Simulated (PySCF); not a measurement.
Members of one series of related molecules.

All values: PBE0/pcSseg-1 (PySCF) at GFN2-xTB geometries, gas phase, one conformer each.

(1) Rank by dipole moment, lowest first.
A. `[O:1]=[C:2]1[CH2:3][O:4][C@H:5]([CH2:6][CH2:7][OH:8])[SiH2:9]1` with O4–C5–C6–C7 -173°, C5–C6–C7–O8 58°, C6–C7–O8–H -169°, O1–C2–C3–O4 -166°, C2–C3–O4–C5 -42°, C3–O4–C5–C6 168°, O4–C5–Si9–C2 -29°
B. `[CH2:1]=[C:2]([CH3:3])[CH2:4][C@H:5]1[O:6][CH2:7][C:8](=[O:9])[SiH2:10]1` with C1–C2–C4–C5 -117°, C2–C4–C5–O6 48°, C4–C5–O6–C7 75°, C5–O6–C7–C8 42°, O6–C7–C8–O9 168°, C7–C8–Si10–C5 -10°
C. `[CH3:1][O:2][CH2:3][C@H:4]1[O:5][CH2:6][C:7](=[O:8])[SiH2:9]1` with C1–O2–C3–C4 174°, O2–C3–C4–O5 -149°, C3–C4–O5–C6 165°, C4–O5–C6–C7 -43°, O5–C6–C7–O8 -166°, C6–C7–Si9–C4 8°
D. `[NH2:1][C:2](=[O:3])[CH2:4][C@H:5]1[O:6][CH2:7][C:8](=[O:9])[SiH2:10]1` with H–N1–C2–O3 1° and 179°, N1–C2–C4–C5 -159°, C2–C4–C5–O6 -157°, C4–C5–O6–C7 166°, C5–O6–C7–C8 -41°, O6–C7–C8–O9 -166°, C7–C8–Si10–C5 7°
E. `[O:1]=[C:2]1[CH2:3][O:4][C@H:5]([CH2:6][OH:7])[SiH2:8]1` with O4–C5–C6–O7 65°, C5–C6–O7–H -53°, O1–C2–C3–O4 -165°, C2–C3–O4–C5 -44°, C3–O4–C5–C6 171°, O4–C5–Si8–C2 -28°
F. `[N:1]#[C:2][CH2:3][CH2:4][C@@H:5]1[O:6][CH2:7][C:8](=[O:9])[SiH2:10]1` with C2–C3–C4–C5 -66°, C3–C4–C5–O6 -64°, C4–C5–O6–C7 -172°, C5–O6–C7–C8 45°, O6–C7–C8–O9 165°, C7–C8–Si10–C5 -7°

(2) Rank by HOMO energy, lowest first.
A. `NC(=O)C[C@H]1OCC(=O)[SiH2]1`
B. `[SiH2]1[C@H](OCC1=O)CO`
C. `C[C@@H]1OCC(=O)[SiH2]1`
D. `O=C1CO[C@H](CCO)[SiH2]1`
E. `CC(=S)C[C@H]1OCC(=O)[SiH2]1`
F. `CCOC[C@H]1OCC(=O)[SiH2]1`

(3) Rank by the highest Hirshfeld charge on any atom, highest value first.
A. `CC(=S)C[C@H]1OCC(=O)[SiH2]1`
B. `C[C@@H]1OCC(=O)[SiH2]1`
C. `O=C1CO[C@@H](CCF)[SiH2]1`
D. `O1[C@@H]([SiH2]C(C1)=O)CCO`

Results:

(1) E (0.67 D), B (2.58 D), F (3.25 D), C (3.70 D), A (5.31 D), D (7.39 D).

(2) B (-6.74 eV), C (-6.51 eV), E (-6.36 eV), F (-6.22 eV), D (-5.93 eV), A (-5.69 eV).

(3) A (+0.335 e), B (+0.321 e), C (+0.307 e), D (+0.291 e).

All values together:

```json
{"SMILES": "C[C@@H]1OCC(=O)[SiH2]1", "change": "parent", "formula": "C4H8O2Si", "μ (D)": "2.50", "HOMO (eV)": "-6.51", "LUMO (eV)": "-1.38", "lowest IAO charge (e)": "-0.417 (C)", "highest IAO charge (e)": "+0.635 (Si)", "lowest Hirshfeld charge (e)": "-0.225 (O)", "highest Hirshfeld charge (e)": "+0.321 (Si)"}
{"SMILES": "O=C1CO[C@@H](CC[SiH3])[SiH2]1", "change": "H on C replaced by CH2SiH3", "formula": "C5H12O2Si2", "μ (D)": "2.32", "HOMO (eV)": "-6.59", "LUMO (eV)": "-1.44", "lowest IAO charge (e)": "-0.530 (C)", "highest IAO charge (e)": "+0.625 (Si)", "lowest Hirshfeld charge (e)": "-0.224 (O)", "highest Hirshfeld charge (e)": "+0.320 (Si)"}
{"SMILES": "O=C1CO[C@H](CO)[SiH2]1", "change": "H on C replaced by OH", "formula": "C4H8O3Si", "μ (D)": "0.67", "HOMO (eV)": "-6.74", "LUMO (eV)": "-1.57", "lowest IAO charge (e)": "-0.547 (O)", "highest IAO charge (e)": "+0.635 (Si)", "lowest Hirshfeld charge (e)": "-0.234 (O)", "highest Hirshfeld charge (e)": "+0.327 (Si)"}
{"SMILES": "CCOC[C@H]1OCC(=O)[SiH2]1", "change": "H on C replaced by OC2H5", "formula": "C6H12O3Si", "μ (D)": "3.78", "HOMO (eV)": "-6.22", "LUMO (eV)": "-1.14", "lowest IAO charge (e)": "-0.423 (C)", "highest IAO charge (e)": "+0.669 (Si)", "lowest Hirshfeld charge (e)": "-0.233 (O)", "highest Hirshfeld charge (e)": "+0.309 (Si)"}
{"SMILES": "O=C1CO[C@H](CCO)[SiH2]1", "change": "H on C replaced by CH2OH", "formula": "C5H10O3Si", "μ (D)": "5.31", "HOMO (eV)": "-5.93", "LUMO (eV)": "-0.86", "lowest IAO charge (e)": "-0.526 (O)", "highest IAO charge (e)": "+0.671 (Si)", "lowest Hirshfeld charge (e)": "-0.241 (O)", "highest Hirshfeld charge (e)": "+0.291 (Si)"}
{"SMILES": "COC[C@H]1OCC(=O)[SiH2]1", "change": "H on C replaced by OCH3", "formula": "C5H10O3Si", "μ (D)": "3.70", "HOMO (eV)": "-6.27", "LUMO (eV)": "-1.16", "lowest IAO charge (e)": "-0.396 (O)", "highest IAO charge (e)": "+0.668 (Si)", "lowest Hirshfeld charge (e)": "-0.232 (O)", "highest Hirshfeld charge (e)": "+0.311 (Si)"}
{"SMILES": "C=C(C)C[C@H]1OCC(=O)[SiH2]1", "change": "H on C replaced by isopropenyl", "formula": "C7H12O2Si", "μ (D)": "2.58", "HOMO (eV)": "-6.55", "LUMO (eV)": "-1.40", "lowest IAO charge (e)": "-0.427 (C)", "highest IAO charge (e)": "+0.632 (Si)", "lowest Hirshfeld charge (e)": "-0.225 (O)", "highest Hirshfeld charge (e)": "+0.320 (Si)"}
{"SMILES": "CC(=S)C[C@H]1OCC(=O)[SiH2]1", "change": "H on C replaced by C(S)CH3", "formula": "C6H10O2SSi", "μ (D)": "0.99", "HOMO (eV)": "-6.36", "LUMO (eV)": "-2.02", "lowest IAO charge (e)": "-0.439 (C)", "highest IAO charge (e)": "+0.643 (Si)", "lowest Hirshfeld charge (e)": "-0.219 (O)", "highest Hirshfeld charge (e)": "+0.335 (Si)"}
{"SMILES": "C=NC[C@H]1OCC(=O)[SiH2]1", "change": "H on C replaced by N=CH2", "formula": "C5H9NO2Si", "μ (D)": "3.52", "HOMO (eV)": "-6.31", "LUMO (eV)": "-1.46", "lowest IAO charge (e)": "-0.394 (O)", "highest IAO charge (e)": "+0.646 (Si)", "lowest Hirshfeld charge (e)": "-0.234 (O)", "highest Hirshfeld charge (e)": "+0.291 (Si)"}
{"SMILES": "N#CCC[C@@H]1OCC(=O)[SiH2]1", "change": "H on C replaced by CH2CN", "formula": "C6H9NO2Si", "μ (D)": "3.25", "HOMO (eV)": "-6.79", "LUMO (eV)": "-1.62", "lowest IAO charge (e)": "-0.401 (O)", "highest IAO charge (e)": "+0.642 (Si)", "lowest Hirshfeld charge (e)": "-0.234 (N)", "highest Hirshfeld charge (e)": "+0.328 (Si)"}
{"SMILES": "O=C1CO[C@@H](CCF)[SiH2]1", "change": "H on C replaced by CH2F", "formula": "C5H9FO2Si", "μ (D)": "3.55", "HOMO (eV)": "-6.41", "LUMO (eV)": "-1.27", "lowest IAO charge (e)": "-0.395 (O)", "highest IAO charge (e)": "+0.654 (Si)", "lowest Hirshfeld charge (e)": "-0.229 (O)", "highest Hirshfeld charge (e)": "+0.307 (Si)"}
{"SMILES": "NC(=O)C[C@H]1OCC(=O)[SiH2]1", "change": "H on C replaced by CONH2", "formula": "C5H9NO3Si", "μ (D)": "7.39", "HOMO (eV)": "-5.69", "LUMO (eV)": "-0.65", "lowest IAO charge (e)": "-0.482 (N)", "highest IAO charge (e)": "+0.697 (Si)", "lowest Hirshfeld charge (e)": "-0.246 (O)", "highest Hirshfeld charge (e)": "+0.284 (Si)"}
```

Conformers: `[CH3:1][C@@H:2]1[O:3][CH2:4][C:5](=[O:6])[SiH2:7]1` with C1–C2–O3–C4 -173°, C2–O3–C4–C5 45°, O3–C4–C5–O6 165°, C4–C5–Si7–C2 -7°; `[O:1]=[C:2]1[CH2:3][O:4][C@@H:5]([CH2:6][CH2:7][SiH3:8])[SiH2:9]1` with O4–C5–C6–C7 -165°, C5–C6–C7–Si8 -179°, O1–C2–C3–O4 -167°, C2–C3–O4–C5 -42°, C3–O4–C5–C6 -79°, O4–C5–Si9–C2 -28°; `[O:1]=[C:2]1[CH2:3][O:4][C@H:5]([CH2:6][OH:7])[SiH2:8]1` with O4–C5–C6–O7 65°, C5–C6–O7–H -53°, O1–C2–C3–O4 -165°, C2–C3–O4–C5 -44°, C3–O4–C5–C6 171°, O4–C5–Si8–C2 -28°; `[CH3:1][CH2:2][O:3][CH2:4][C@H:5]1[O:6][CH2:7][C:8](=[O:9])[SiH2:10]1` with C1–C2–O3–C4 -179°, C2–O3–C4–C5 170°, O3–C4–C5–O6 -148°, C4–C5–O6–C7 164°, C5–O6–C7–C8 -42°, O6–C7–C8–O9 -166°, C7–C8–Si10–C5 8°; `[O:1]=[C:2]1[CH2:3][O:4][C@H:5]([CH2:6][CH2:7][OH:8])[SiH2:9]1` with O4–C5–C6–C7 -173°, C5–C6–C7–O8 58°, C6–C7–O8–H -169°, O1–C2–C3–O4 -166°, C2–C3–O4–C5 -42°, C3–O4–C5–C6 168°, O4–C5–Si9–C2 -29°; `[CH3:1][O:2][CH2:3][C@H:4]1[O:5][CH2:6][C:7](=[O:8])[SiH2:9]1` with C1–O2–C3–C4 174°, O2–C3–C4–O5 -149°, C3–C4–O5–C6 165°, C4–O5–C6–C7 -43°, O5–C6–C7–O8 -166°, C6–C7–Si9–C4 8°; `[CH2:1]=[C:2]([CH3:3])[CH2:4][C@H:5]1[O:6][CH2:7][C:8](=[O:9])[SiH2:10]1` with C1–C2–C4–C5 -117°, C2–C4–C5–O6 48°, C4–C5–O6–C7 75°, C5–O6–C7–C8 42°, O6–C7–C8–O9 168°, C7–C8–Si10–C5 -10°; `[CH3:1][C:2](=[S:3])[CH2:4][C@H:5]1[O:6][CH2:7][C:8](=[O:9])[SiH2:10]1` with C1–C2–C4–C5 -80°, C2–C4–C5–O6 68°, C4–C5–O6–C7 80°, C5–O6–C7–C8 40°, O6–C7–C8–O9 167°, C7–C8–Si10–C5 -7°; `[CH2:1]=[N:2][CH2:3][C@H:4]1[O:5][CH2:6][C:7](=[O:8])[SiH2:9]1` with C1–N2–C3–C4 137°, N2–C3–C4–O5 -89°, C3–C4–O5–C6 73°, C4–O5–C6–C7 33°, O5–C6–C7–O8 177°, C6–C7–Si9–C4 -15°; `[N:1]#[C:2][CH2:3][CH2:4][C@@H:5]1[O:6][CH2:7][C:8](=[O:9])[SiH2:10]1` with C2–C3–C4–C5 -66°, C3–C4–C5–O6 -64°, C4–C5–O6–C7 -172°, C5–O6–C7–C8 45°, O6–C7–C8–O9 165°, C7–C8–Si10–C5 -7°; `[O:1]=[C:2]1[CH2:3][O:4][C@@H:5]([CH2:6][CH2:7][F:8])[SiH2:9]1` with O4–C5–C6–C7 -179°, C5–C6–C7–F8 -62°, O1–C2–C3–O4 165°, C2–C3–O4–C5 43°, C3–O4–C5–C6 -170°, O4–C5–Si9–C2 29°; `[NH2:1][C:2](=[O:3])[CH2:4][C@H:5]1[O:6][CH2:7][C:8](=[O:9])[SiH2:10]1` with H–N1–C2–O3 1° and 179°, N1–C2–C4–C5 -159°, C2–C4–C5–O6 -157°, C4–C5–O6–C7 166°, C5–O6–C7–C8 -41°, O6–C7–C8–O9 -166°, C7–C8–Si10–C5 7°.

Question: Give the shifts from the parent, `C[C@@H]1OCC(=O)[SiH2]1`.

Answer: 
```
                       SMILES  change in μ (D)  change in HOMO (eV)  change in LUMO (eV)
O=C1CO[C@@H](CC[SiH3])[SiH2]1            -0.18                -0.08                -0.06
       O=C1CO[C@H](CO)[SiH2]1            -1.83                -0.23                -0.19
     CCOC[C@H]1OCC(=O)[SiH2]1            +1.28                +0.29                +0.24
      O=C1CO[C@H](CCO)[SiH2]1            +2.81                +0.58                +0.52
      COC[C@H]1OCC(=O)[SiH2]1            +1.20                +0.24                +0.22
  C=C(C)C[C@H]1OCC(=O)[SiH2]1            +0.08                -0.04                -0.02
  CC(=S)C[C@H]1OCC(=O)[SiH2]1            -1.51                +0.15                -0.64
     C=NC[C@H]1OCC(=O)[SiH2]1            +1.02                +0.20                -0.08
   N#CCC[C@@H]1OCC(=O)[SiH2]1            +0.75                -0.28                -0.24
     O=C1CO[C@@H](CCF)[SiH2]1            +1.05                +0.10                +0.11
  NC(=O)C[C@H]1OCC(=O)[SiH2]1            +4.89                +0.82                +0.73
```

Run times: 12 timed runs behind this (PBE0/pcSseg-1 NMR shielding; inputs of 15 to 22 atoms) took 21 s to 2.3 min of wall time each (median 92 s), on one thread of Arm Neoverse N1 or Arm Neoverse V2. The hosts were shared, so the times are rough.
